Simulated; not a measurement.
Species: neutral samarium. Configuration: [Kr] 4d10 4f6 5s2 5p5.75 6s2 6p0.25 (fractional occupations, a model configuration). Method: scalar-relativistic Kohn-Sham, PW91, spin-polarised, spherical densities, finite nucleus; open shells are filled with parallel spins first (spin-orbit coupling, left out, can overturn this in heavy ions); Fermi nuclear charge, rms radius 5.0819 fm; computed with a radial shooting solver on a logarithmic mesh with Libxc functionals.

Unscreened Slater integrals over Kohn-Sham orbitals (cm^-1). They are taken over the spin-up orbitals.

| integral | value |
|---|---|
| F0(6p,6p) | 34451 |
| F2(6p,6p) | 18295 |
| F0(6p,6s) | 39328 |
| G1(6p,6s) | 23032 |
| F0(6p,4f) | 45656 |
| F2(6p,4f) | 4634.9 |
| G2(6p,4f) | 1180.2 |
| G4(6p,4f) | 1040.8 |
| F0(6p,5p) | 44569 |
| F2(6p,5p) | 8116.5 |
| G0(6p,5p) | 1402.7 |
| G2(6p,5p) | 1838.3 |
| F0(6s,6s) | 47859 |
| F0(6s,4f) | 62273 |
| G3(6s,4f) | 2381.6 |
| F0(6s,5p) | 59994 |
| G1(6s,5p) | 4191.6 |
| F0(4f,4f) | 211560 |
| F2(4f,4f) | 97261 |
| F4(4f,4f) | 60405 |
| F6(4f,4f) | 43286 |
| F0(4f,5p) | 142080 |
| F2(4f,5p) | 51353 |
| G2(4f,5p) | 29643 |
| G4(4f,5p) | 22258 |
| F0(5p,5p) | 120660 |
| F2(5p,5p) | 64828 |

Derived for the open shells (J is the average intra-shell exchange parameter used in DFT+U). 4f: F4/F2 = 0.621, F6/F2 = 0.445, J = (286 F2 + 195 F4 + 250 F6)/6435 = 7835 cm^-1. 5p: J = F2/5 = 12970 cm^-1. 6p: J = F2/5 = 3659 cm^-1.

Timing: the run behind this needed 0.3 s on one thread (processor not recorded).
